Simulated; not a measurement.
Values are calculated unless marked as measured or tabulated.
Question: Ac LX, configuration [Ar] 3d10 4s2. Code: a radial shooting solver on a logarithmic mesh with Libxc functionals. Model: non-relativistic Kohn-Sham, PBE, spin-polarised, spherical densities, point nucleus; relativity is left out, which matters for an element this heavy. Some entries of the table are withheld. Estimate them.

orbital,occ.,eigenvalue (hartree),<1/r> (bohr^-1),<r> (bohr)
1s,2,-3573.338,88.45,0.01699
2s,2,-718.4414,20.99,0.07105
2p,6,-699.0558,21.03,0.05992
3s,2,(1),8.446,0.1735
3p,6,(2),8.403,0.1643
3d,10,-240.0742,(3),0.1422
4s,2,-136.0329,4.396,0.3309
4p,0,(4),4.354,0.3251
5s,0,-82.86142,2.709,0.5383

Answer: 
(1) 3s eigenvalue (hartree): -265.4482
(2) 3p eigenvalue (hartree): -256.4447
(3) 3d <1/r> (bohr^-1): 8.322
(4) 4p eigenvalue (hartree): -131.9951

The run behind this took 0.11 s of wall time on one thread (processor not recorded).
